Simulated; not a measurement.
Coupled-cluster diagnostics for Si₅Mo₂⁺.

Geometry of the doublet (r2SCAN-D4/def2-SVP):

```
atom    x (Å)    y (Å)    z (Å)
 Mo1  -1.5226   1.2609   1.5964
 Mo2  -1.1212   1.7797  -0.4636
 Si3   1.0029   1.0813   0.5840
 Si4   0.2115  -2.3420  -0.8374
 Si5  -0.7858  -0.7815   0.5057
 Si6   1.8647  -1.0382   0.2527
 Si7   0.3504   0.0398  -1.6378
```

In the def2 sets Mo takes a core potential; there is no spin–orbit coupling. Correlated methods freeze 25 core orbitals; core or outer-core shells of Mo are correlated, in sets that lack core-valence functions. Another isomer (doublet) lies 0.96 eV lower at PBE0-D4/def2-TZVP; other spin states weren't run for this one.

**Question.** Estimate the CCSD(T) correlation energy, the shares of MP2 and (T), T1 and the reference's ⟨S²⟩ for: charge 1, doublet, own geometry in def2-SVP; and the rough time on 4 threads of Arm Neoverse N1 on a shared host.

**Answer.** 
```
                          state     basis  correlation (eV)  MP2 share (%)  (T) share (%)     T1  ⟨S²⟩ (pure)  wall time                      remarks
charge 1, doublet, own geometry  def2-SVP           -32.277           90.9            7.9  0.081  4.65 (0.75)    6.6 min  large T1, spin-contaminated
```
Customary marks for T1 are 0.02 (closed shells), 0.045 (open shells) and about 0.05 (3d metals). T1 exceeds 0.02 in 1 of 1 rows and 0.045 in 1; the higher it lies, the less the single-reference result can be trusted.
